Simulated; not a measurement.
The numbers below are computed, except where a source is named.
Species: Pu LVIII. Configuration: [Kr] 4d1 (the NIST ground configuration).

Code: a radial shooting solver on a logarithmic mesh with Libxc functionals. Model: Dirac Kohn-Sham, relativistic LDA (MacDonald-Vosko exchange, VWN5 correlation), spin-unpolarised, spherical densities, finite nucleus; open shells fill j = l - 1/2 first; Fermi nuclear charge, rms radius 5.8948 fm.

Energy parts (Ry):
| part | energy |
|---|---|
| total | -54046.5804 |
| kinetic | 67675.6610 |
| electron-nucleus | -130960.2698 |
| Hartree | 9796.2033 |
| exchange-correlation | -558.1748 |

Orbitals (lengths in bohr, moments of r in powers of bohr; <r^-3> diverges for s and p1/2):
orbital  occ.  eigenvalue (Ry)  <r^-3>      <r^2>
1s1/2       2        -9123.130       -  0.0002491
2s1/2       2        -1911.215       -   0.003645
2p1/2       2        -1855.484       -   0.002497
2p3/2       4        -1546.927   37880   0.003650
3s1/2       2        -653.0885       -    0.02298
3p1/2       2        -628.1195       -    0.02051
3p3/2       4        -554.1430    9862    0.02611
3d3/2       4        -515.4879    1766    0.01937
3d5/2       6        -500.3686    1347    0.02083
4s1/2       2        -309.5747       -    0.09050
4p1/2       2        -298.4052       -    0.08779
4p3/2       4        -273.4530    3462     0.1045
4d3/2       1        -256.5279   620.2    0.09607
4d5/2       0        -251.3940   465.8     0.1005

The highest occupied level is 4d3/2 at -3490.2 eV. The electron density at the nucleus is 7.118e+06 e/bohr^3. Summed over all electrons, <r^2> = 1.292 bohr^2, which gives a Langevin (diamagnetic) susceptibility term of -1.02 x 10^-6 cm^3/mol. The density falls to 0.001 e/bohr^3 at r = 0.79 bohr.

Cost: the calculation behind this took 0.12 s (wall time) on one thread (processor not recorded).
